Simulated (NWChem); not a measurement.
System: BH$_{2}$SF$_{3}$; SMILES of its parts FB(F)F.S

NWChem input:

```
start job
memory heap 200 mb stack 900 mb global 1100 mb
geometry units angstroms noautosym nocenter noautoz
  B     -0.001566     0.971136    -0.021137
  F      1.131613     1.087932    -0.683101
  F      0.013387     1.007430     1.299236
  F     -1.149236     1.093217    -0.657171
  S     -0.017410    -1.793638    -0.093900
  H      0.921588    -1.928307     0.866605
  H     -1.026604    -1.910376     0.795093
end
basis spherical
  * library 6-31g*
end
dft
  xc hfexch
  iterations 150
  mulliken
end
task dft energy
esp
  recalculate
  probe 0.07
  range 0.3
  factor 1.0
  spacing 0.02
end
task esp
```

Parts of the log:

```
             Northwest Computational Chemistry Package (NWChem) 7.3.0
             --------------------------------------------------------

                             Geometry "geometry" -> ""
                             -------------------------

 Output coordinates in angstroms (scale by  1.889725989 to convert to a.u.)

  No.       Tag          Charge          X              Y              Z
 ---- ---------------- ---------- -------------- -------------- --------------
    1 B                    5.0000    -0.00156600     0.97113600    -0.02113700
    2 F                    9.0000     1.13161300     1.08793200    -0.68310100
    3 F                    9.0000     0.01338700     1.00743000     1.29923600
    4 F                    9.0000    -1.14923600     1.09321700    -0.65717100
    5 S                   16.0000    -0.01741000    -1.79363800    -0.09390000
    6 H                    1.0000     0.92158800    -1.92830700     0.86660500
    7 H                    1.0000    -1.02660400    -1.91037600     0.79509300

 Effective nuclear repulsion energy (a.u.)     221.3431712507

  xc_inp: hfexch multiplicative factor not found.

                                 NWChem DFT Module
                                 -----------------

 Summary of "ao basis" -> "ao basis" (spherical)
 ------------------------------------------------------------------------------
       Tag                 Description            Shells   Functions and Types
 ---------------- ------------------------------  ------  ---------------------
 B                           6-31g*                  6       14   3s2p1d
 F                           6-31g*                  6       14   3s2p1d
 S                           6-31g*                  8       18   4s3p1d
 H                           6-31g*                  2        2   2s

            General Information
            -------------------
          SCF calculation type: DFT
          Wavefunction type:  closed shell.
          No. of atoms     :     7
          No. of electrons :    50
           Alpha electrons :    25
            Beta electrons :    25
          Charge           :     0
          Spin multiplicity:     1
          Use of symmetry is: off; symmetry adaption is: off
          Maximum number of iterations: 150
          AO basis - number of functions:    78
                     number of shells:    36
          Convergence on energy requested:  1.00D-06
          Convergence on density requested:  1.00D-05
          Convergence on gradient requested:  5.00D-04

              XC Information
              --------------
                     Hartree-Fock (Exact) Exchange  1.000

      Superposition of Atomic Density Guess
      -------------------------------------

 Sum of atomic energies:        -721.09523059

      Non-variational initial energy
      ------------------------------

 Total energy =    -722.190660
 1-e energy   =   -1441.238090
 2-e energy   =     497.704259
 HOMO         =      -0.326861
 LUMO         =       0.093238

     ---------------------------------------------
      Total Density - Mulliken Population Analysis
     ---------------------------------------------

    Atom       Charge   Shell Charges
 -----------   ------   -------------------------------------------------------
    1 B    5     3.62   2.00  0.41  0.81  0.11  0.12  0.17
    2 F    9     9.48   2.00  0.95  3.45  0.98  2.10  0.01
    3 F    9     9.49   2.00  0.95  3.45  0.98  2.10  0.01
    4 F    9     9.48   2.00  0.95  3.45  0.98  2.10  0.01
    5 S   16    16.48   2.00  2.00  5.98  1.31  3.07  0.56  1.53  0.03
    6 H    1     0.73   0.40  0.33
    7 H    1     0.73   0.40  0.33

   convergence    iter        energy       DeltaE   RMS-Dens  Diis-err
 ---------------- ----- ----------------- --------- --------- ---------
 d= 0,ls=0.0,diis     1   -721.7661401675 -9.43D+02  7.80D-03  7.79D-01
 d= 0,ls=0.0,diis     2   -721.8402678553 -7.41D-02  2.19D-03  1.81D-01
 d= 0,ls=0.0,diis     3   -721.8547917609 -1.45D-02  7.55D-04  4.50D-03
 d= 0,ls=0.0,diis     4   -721.8555168919 -7.25D-04  2.29D-04  1.79D-04
 d= 0,ls=0.0,diis     5   -721.8555625753 -4.57D-05  5.97D-05  7.06D-06
  Resetting Diis
 d= 0,ls=0.0,diis     6   -721.8555648649 -2.29D-06  8.09D-06  2.48D-07
 d= 0,ls=0.0,diis     7   -721.8555649237 -5.88D-08  1.92D-06  2.52D-08

         Total DFT energy =     -721.855564923745
      One electron energy =    -1443.310374127533
           Coulomb energy =      560.159833095439
    Exchange-Corr. energy =      -60.048195142398
 Nuclear repulsion energy =      221.343171250747

 Numeric. integr. density =        0.000000000000

                       DFT Final Molecular Orbital Analysis
                       ------------------------------------

 Vector   23  Occ=2.000000D+00  E=-6.116079D-01
              MO Center= -3.8D-02, -1.8D+00,  4.0D-01, r^2= 1.7D+00
   Bfn.  Coefficient  Atom+Function         Bfn.  Coefficient  Atom+Function
  ----- ------------  ---------------      ----- ------------  ---------------
    63      0.514102  5 S  px                75      0.236920  6 H  s
    77     -0.237101  7 H  s                 76      0.230433  6 H  s
    78     -0.230424  7 H  s                 59     -0.200521  5 S  px
    67      0.105970  5 S  px                73     -0.101697  5 S  d  1
    46     -0.070912  4 F  py                18      0.064831  2 F  py

 Vector   24  Occ=2.000000D+00  E=-5.233445D-01
              MO Center= -1.5D-02, -1.7D+00, -1.4D-01, r^2= 1.6D+00
   Bfn.  Coefficient  Atom+Function         Bfn.  Coefficient  Atom+Function
  ----- ------------  ---------------      ----- ------------  ---------------
    65      0.561760  5 S  pz                62     -0.299272  5 S  s
    66     -0.277091  5 S  s                 61     -0.216082  5 S  pz
    69      0.213442  5 S  pz                76      0.172134  6 H  s
    78      0.172297  7 H  s                 75      0.158269  6 H  s
    77      0.158052  7 H  s                 58      0.131740  5 S  s

 Vector   25  Occ=2.000000D+00  E=-4.147920D-01
              MO Center= -1.8D-02, -1.7D+00, -7.9D-02, r^2= 1.7D+00
   Bfn.  Coefficient  Atom+Function         Bfn.  Coefficient  Atom+Function
  ----- ------------  ---------------      ----- ------------  ---------------
    64      0.676092  5 S  py                68      0.432524  5 S  py
    60     -0.254007  5 S  py                65      0.116607  5 S  pz
    69      0.095822  5 S  pz                32      0.075443  3 F  py
    46      0.065286  4 F  py                18      0.064242  2 F  py
    36      0.062638  3 F  py                50      0.053914  4 F  py

 Vector   26  Occ=0.000000D+00  E= 1.477141D-01
              MO Center= -2.3D-02, -1.8D+00,  7.0D-02, r^2= 2.9D+00
   Bfn.  Coefficient  Atom+Function         Bfn.  Coefficient  Atom+Function
  ----- ------------  ---------------      ----- ------------  ---------------
    67      1.145973  5 S  px                76     -1.037797  6 H  s
    78      1.037460  7 H  s                 63      0.380544  5 S  px
    75     -0.153286  6 H  s                 77      0.152875  7 H  s
    59     -0.143719  5 S  px                73      0.118152  5 S  d  1
    69      0.042451  5 S  pz                18      0.027545  2 F  py

 Vector   27  Occ=0.000000D+00  E= 1.837158D-01
              MO Center= -3.6D-02, -1.8D+00,  4.0D-01, r^2= 3.4D+00
   Bfn.  Coefficient  Atom+Function         Bfn.  Coefficient  Atom+Function
  ----- ------------  ---------------      ----- ------------  ---------------
    66      1.420434  5 S  s                 76     -1.409524  6 H  s
    78     -1.410576  7 H  s                 69      1.213756  5 S  pz
    62      0.351882  5 S  s                 65      0.330780  5 S  pz
    58     -0.150163  5 S  s                 68     -0.150892  5 S  py
     6     -0.144004  1 B  s                 61     -0.116985  5 S  pz

[...]

                     NWChem Electrostatic Potential Fit Module
                     -----------------------------------------

 Atom parameters

 Number of atoms is                                    7
 Number of basis functions is                         78

 Grid parameters

 Maximum number of grid points is                  34885
 Number of grid points is                          34884
 Grid range                                     0.300000 nm
 Grid spacing                                   0.020000 nm
 Probe radius                                   0.070000 nm
 Atom radius factor                             1.000000

 Atomic radii

    1    0.100000
    5    0.158000
    9    0.128000
   16    0.174000
 FASTESP  F
  using M.O. file = ./job.movecs

    Atom              Coordinates                           Charge

                                                  ESP

    1 B    -0.000157    0.097114   -0.002114    1.054615
    2 F     0.113161    0.108793   -0.068310   -0.366294
    3 F     0.001339    0.100743    0.129924   -0.399879
    4 F    -0.114924    0.109322   -0.065717   -0.366552
    5 S    -0.001741   -0.179364   -0.009390   -0.276068
    6 H     0.092159   -0.192831    0.086661    0.177398
    7 H    -0.102660   -0.191038    0.079509    0.176780
                                            ------------
                                                0.000000

 Dipole moment                                  0.854000

 Quadrupole moment Qxx                         -2.941849
                   Qyy                          7.995505
                   Qzz                         -5.053656

 RMS deviation kJ/mol                           0.079521

 RRMS %                                        32.637178
```

Level: Hartree-Fock/6-31G* (spherical d). All runs use the structure optimised with PBE0/def2-SVP.
